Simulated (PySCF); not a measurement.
Electron correlation in Hs⁷⁷⁺ (hassium, charge +77)

Starting occupation: [Ar] 3d10 4s2 4p1, 4p1/2 with m_j = +1/2. Computed with PySCF 2.14 in an uncontracted even-tempered set (15 s from 17 bohr⁻², ratio 2.8; 14 p from 22 bohr⁻², ratio 2.8; 8 d from 40 bohr⁻², ratio 2.8; 4 f from 88 bohr⁻², ratio 3), with X2C-1e with screened-nucleus spin-orbit coupling, Gaussian nucleus. Frozen: [Ne]; 21 electrons correlated; the 60 highest virtual spinors left out.

MP2 pair energies summed by pair of shells (mhartree):

```tsv
pair	energy	share (%)
3d3/2-3d5/2	-190.37	20.7
3d5/2-3d5/2	-135.47	14.8
3d5/2-3p3/2	-69.76	7.6
3d3/2-3d3/2	-58.48	6.4
3d5/2-4s1/2	-54.87	6.0
3d3/2-3p3/2	-48.45	5.3
3d3/2-4s1/2	-34.31	3.7
3d5/2-3p1/2	-28.38	3.1
3p3/2-3p3/2	-28.03	3.1
3p1/2-3p3/2	-27.09	2.9
4p1/2-4s1/2	-26.31	2.9
3d5/2-3s1/2	-26.10	2.8
3d5/2-4p1/2	-26.10	2.8
4s1/2-4s1/2	-24.36	2.7
3p3/2-4s1/2	-24.00	2.6
3d3/2-3p1/2	-19.10	2.1
3d3/2-3s1/2	-18.17	2.0
3d3/2-4p1/2	-16.51	1.8
3p3/2-3s1/2	-14.28	1.6
3p3/2-4p1/2	-11.77	1.3
3p1/2-3s1/2	-8.39	0.9
3p1/2-4s1/2	-6.92	0.8
3p1/2-3p1/2	-6.55	0.7
3s1/2-3s1/2	-4.45	0.5
3s1/2-4s1/2	-4.27	0.5
3p1/2-4p1/2	-3.19	0.3
3s1/2-4p1/2	-2.72	0.3
```

Total MP2 correlation energy: -918.43 mhartree.

At this charge the one-electron X2C treatment keeps the bare 1/r₁₂, with no two-electron picture change or Breit term. The effect here is smaller than on the frozen 1s shell.
